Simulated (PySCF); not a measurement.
# Unknown compound

Molecular formula: C$_{5}$H$_{14}$OSi$_{2}$. Simulated spectra:

1H NMR (300 MHz, computed): δ 5.84 (m, 1H), 5.24 (m, 1H), 5.21 (s, 3H), 5.19 (m, 1H), 1.66 (d, 2H), 0.12 (s, 6H).

13C{1H} NMR (computed): δ 132.7 (CH), 114.1 (CH2), 30.6 (CH2), -0.2 (CH3, 2C).

[PySCF 2.14: geometry from PBE0-D3(BJ)/def2-SVP; NMR shieldings at KT2/pcSseg-1/GIAO; a single conformation; non-relativistic Hamiltonian; isolated molecule; fast rotation and ring inversion assumed for equivalent nuclei]

Referencing at the same level of theory: 1H and 13C against TMS.

Question: What is the structure?

Answer: 
- Rings plus π bonds: 1 (no ring in the answer).
- 4 carbon signals for 5 carbons: some carbons are equivalent by symmetry or fast rotation.
- Carbon types of the structure: 1 × CH, 2 × CH2, 2 × CH3, leaving 3 H on heteroatoms.
- δC 132.7: alkene CH; an sp2 carbon of a C=C bond.
- δC 114.1: terminal =CH2 carbon; an sp2 carbon of a C=C bond.
- δC -0.2: methyl carbon bonded to Si; an electropositive neighbour leaves it electron-rich and shielded.
- δH 5.84: hydrogen on an alkene CH; attached to an sp2 carbon and in the plane of the double bond.
- δH 5.24, 5.19: hydrogen on a terminal =CH2 carbon; a vinylic proton, deshielded by the sp2 carbon and the C=C anisotropy.
- δH 1.66: hydrogen on an allylic sp3 CH2 bonded to Si; allylic position.
- δH 0.12: hydrogen on a methyl carbon bonded to Si; an electropositive neighbour shields it, as in TMS itself.

The compound is `C=CC[Si](C)(C)O[SiH3]`.

The shifts were computed for this structure.

Shifts are as computed. Against solution values, carbons near 30 ppm lie about +2 ppm off and those near 130 ppm about -5 ppm. Of 1211 compounds with measured shifts, 218 miss one by over three times the rms of a fit or turn the order of signals round; such compounds aren't used in these exercises. No couplings were computed; multiplicities are counted from neighbouring protons, with m where these are inequivalent, close in shift, in a saturated or five-membered ring or joined by F or P, and br s for small geminal =CH2 splittings.

The KT2/pcSseg-1 NMR shielding run behind this (22 atoms in its input) took 1.7 min on one thread of Arm Neoverse N1, with a peak memory of 0.93 GiB. The host was shared, so the time is rough.
